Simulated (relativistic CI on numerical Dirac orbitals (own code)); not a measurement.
## One change at a time: Fr LIX

Base calculation: Dirac-Coulomb-Breit CI, KLI orbitals optimised for each configuration, model QED (radiative potential, 1s self-energy scaled to tabulated hydrogen-like ionisation energies), unscaled Slater integrals.

Configuration list (outside the closed core [Ar]): 3d10 4s, 3d10 4p, 3d10 4d, 3d10 4f, 3d10 5s, 3d10 5p, 3d10 5d, 3d10 5f, 3d10 5g, 3d10 6s, 3d9 4s2, 3d10 6p, 3d10 6d, 3d10 6f, 3d9 4s 4p, 3d10 7s, 3d9 4s 4d, 3d10 8s, 3d9 4s 4f, 3d9 4s 5s, 3d9 4s 5p, 3d9 4s 5d, 3d9 4s 5f. Double excitations out of closed p, d and f shells are left out; levels of such configurations are missing from the list, as are those of other unlisted configurations, and high levels can miss mixing partners.

Variants: (1) valence Slater integrals scaled by 0.9; (2) non-relativistic limit. Shifts of the energy above 3d10 4s 2S_1/2, in eV, for the lowest level and the first level of each name with at least 55 % of one term (blank where a level changes its place among those of its configuration and J or its character, or is not in the variant):

```csv
Level,Base,Δ(1),Δ(2)
3d10 4s 2S_1/2,0.00,0.00,0.00
3d10 4p 2P°_1/2,131.76,+0.05,-23.72
3d10 4p 2P°_3/2,370.90,+0.05,-262.86
3d10 4d 2D_3/2,565.69,0.00,-274.58
3d10 4d 2D_5/2,615.60,0.00,-324.48
3d10 4f 2F°_5/2,820.79,0.00,-323.73
3d10 4f 2F°_7/2,835.16,0.00,-338.09
3d10 5s 2S_1/2,1552.71,+0.02,-171.41
3d10 5p 2P°_1/2,1617.39,+0.01,-181.79
3d10 5p 2P°_3/2,1730.94,+0.01,-295.35
3d10 5d 2D_3/2,1824.67,0.00,-300.54
3d10 5d 2D_5/2,1849.09,0.00,-324.97
3d10 5f 2F°_5/2,1940.83,0.00,-324.35
3d10 5f 2F°_7/2,1948.93,0.00,-332.45
```

At this charge energies of transitions that change n are usually good to better than 1 %, and those within a shell (Δn = 0) to a few per cent.

Ionisation energy from the two ground configurations alone: base 3905.93 eV. The NIST ASD value (semi-empirical) is 3907 eV.

LS names give the leading component of a level, which can be under half, so a name can repeat, a term be missing and a line seem to break the LS rules.

Time and hardware: 3 timed runs behind this took 0.68 to 1.5 s of wall time each, on one thread of AMD EPYC 7R43 (Zen 3). The hosts were shared with other jobs, which can slow a run.
